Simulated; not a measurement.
C₆H₁₈N₄W⁺, that is WN(NMe2)3 with one electron fewer. Total charge 1; doublet. Geometry PBE-D4/def2-SVP, that of the neutral singlet; atoms count from 1.

```xyz
29

W    -0.215    0.214    0.591
N    -0.763    0.751    2.096
N     1.092   -1.214    1.024
C     1.781   -1.912   -0.050
C     1.484   -1.695    2.338
H     2.888   -1.788    0.021
H     1.474   -1.533   -1.049
H     1.568   -3.008   -0.035
H     0.941   -1.140    3.125
H     1.261   -2.784    2.454
H     2.581   -1.567    2.505
N     0.593    1.820   -0.248
C     1.170    1.726   -1.579
C     0.701    3.159    0.309
H     0.666    2.417   -2.298
H     1.076    0.700   -1.995
H     2.257    1.982   -1.579
H     0.251    3.189    1.318
H     1.768    3.480    0.386
H     0.181    3.908   -0.335
N    -1.850   -0.441   -0.324
C    -3.211   -0.458    0.186
C    -1.755   -0.986   -1.669
H    -3.894    0.141   -0.463
H    -3.240   -0.040    1.208
H    -3.618   -1.498    0.216
H    -0.709   -0.969   -2.046
H    -2.100   -2.047   -1.710
H    -2.374   -0.406   -2.395
```

In the def2 sets W takes a core potential; there is no spin–orbit coupling. Single mean-field runs in def2-TZVP are fitted with def2-universal-jkfit.

(1) Estimate the Mulliken populations from the PBE0/def2-TZVP orbitals of the program.

(2) Where does the spin sit?

(3) And the Mayer bond orders between heavy atoms (over 0.3)?

## Answers

(1) 
| atom | charge (e) | spin (α − β) | d electrons |
| --- | --- | --- | --- |
| W1 | 0.77 | -0.34 | 4.04 |
| N2 | -0.37 | 0.02 | – |
| N3 | -0.23 | 0.38 | – |
| C4 | -0.29 | -0.02 | – |
| C5 | -0.31 | -0.02 | – |
| H6 | 0.18 | 0.02 | – |
| H7 | 0.13 | 0.00 | – |
| H8 | 0.18 | 0.02 | – |
| H9 | 0.19 | 0.00 | – |
| H10 | 0.17 | 0.03 | – |
| H11 | 0.17 | 0.03 | – |
| N12 | -0.23 | 0.38 | – |
| C13 | -0.29 | -0.02 | – |
| C14 | -0.31 | -0.02 | – |
| H15 | 0.18 | 0.02 | – |
| H16 | 0.13 | 0.00 | – |
| H17 | 0.18 | 0.02 | – |
| H18 | 0.19 | 0.00 | – |
| H19 | 0.17 | 0.03 | – |
| H20 | 0.17 | 0.03 | – |
| N21 | -0.23 | 0.38 | – |
| C22 | -0.31 | -0.02 | – |
| C23 | -0.29 | -0.02 | – |
| H24 | 0.17 | 0.03 | – |
| H25 | 0.19 | 0.00 | – |
| H26 | 0.17 | 0.03 | – |
| H27 | 0.13 | 0.00 | – |
| H28 | 0.18 | 0.02 | – |
| H29 | 0.18 | 0.02 | – |
Mulliken values depend strongly on the basis.

(2) Summed by element: W -0.34, N 1.17, C -0.12, H 0.29, of 1 unpaired in all. Largest on single atoms: N3 0.38, N21 0.38, N12 0.38.

(3) W1–N2 2.92 (1.69 Å); W1–N3 1.06 (1.98 Å); W1–N12 1.06 (1.98 Å); W1–N21 1.06 (1.98 Å); N3–C4 0.96 (1.45 Å); N3–C5 0.96 (1.45 Å); N12–C13 0.96 (1.45 Å); N12–C14 0.96 (1.45 Å); N21–C22 0.96 (1.45 Å); N21–C23 0.96 (1.45 Å).
